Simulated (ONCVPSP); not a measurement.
**Sc: ONCV pseudisation with PBE, scalar-relativistic reference atom.**

The input file (ONCVPSP 4.0.1):

```
# ATOM AND REFERENCE CONFIGURATION
# atsym  z   nc   nv     iexc    psfile
  Sc 21.00    3    4        4      upf
#
#   n    l    f
    1    0    2.00
    2    0    2.00
    2    1    6.00
    3    0    2.00
    3    1    6.00
    3    2    2.00
    4    0    1.00
#
# PSEUDOPOTENTIAL AND OPTIMIZATION
# lmax
    2
#
#   l,   rc,      ep,       ncon, nbas, qcut
    0    2.15    0.00    4    7    5.70
    1    0.40    0.00    4    7   18.90
    2    1.80    0.00    4    9   10.20
#
# LOCAL POTENTIAL
# lloc, lpopt,  rc(5),   dvloc0
    4    2    0.30    0.00
#
# VANDERBILT-KLEINMAN-BYLANDER PROJECTORs
# l, nproj, debl
    0    2    3.70
    1    2    2.10
    2    1    1.00
#
# MODEL CORE CHARGE
# icmod, fcfact, rcfact
    3    3.00    1.80
#
# LOG DERIVATIVE ANALYSIS
# epsh1, epsh2, depsh
   -3.00    5.00    0.02
#
# OUTPUT GRID
# rlmax, drl
    6.00    0.01
#
# TEST CONFIGURATIONS
# ncnf
    4
# nvcnf
#   n    l    f
    4
    3    0    2.00
    3    1    6.00
    3    2    1.00
    4    0    2.00
#
    4
    3    0    2.00
    3    1    6.00
    3    2    1.00
    4    0    1.00
#
    4
    3    0    2.00
    3    1    6.00
    3    2    1.00
    4    0    0.00
#
    4
    3    0    2.00
    3    1    6.00
    3    2    2.00
    4    0    0.00
#
```

Command:

```bash
oncvpsp.x < Sc.dat > Sc.out
```

Resulting log (shortened: citation, most of the input echo, consistency checks and plot data are left out):

```
[... start of the log left out ...]
    Energy error per electron        Cutoff
         Ha          eV             Ha
         0.01000     0.27211        5.02
         0.00100     0.02721        6.73
         0.00010     0.00272        8.26
         0.00001     0.00027        9.79

Calculating optimized projector #   2

 for l=   0

    Fraction of norm inside rc  0.079785
    Optimizing pswf for qcut=   5.69 a_B^-1,  ecut=  16.20 Ha
    Residual kinetic energy error=  1.74D-06 Ha

    Energy error per electron        Cutoff
         Ha          eV             Ha
         0.01000     0.27211        3.36
         0.00100     0.02721        5.12
         0.00010     0.00272        8.62
         0.00001     0.00027       13.73

   Wellstate for l =  1  n =  4
     eigenvalue =   0.9649
     asymptotic potential =   1.4649
     half-point radius =  2.4170

Calculating optimized projector #   1

 for l=   1

    Fraction of norm inside rc  0.045464
    Optimizing pswf for qcut=  18.88 a_B^-1,  ecut= 178.31 Ha
    Residual kinetic energy error=  2.01D+01 Ha
 ERROR pspot:  first pseudo wave function has node,          program will stop
 ERROR pspot: try changing psp parameters for this l
```

The run stopped because the optimised pseudo-wave of the first projector has a node, so the radial equation cannot be inverted for a potential.

The run took about 2.5 s on one core of a shared server CPU.
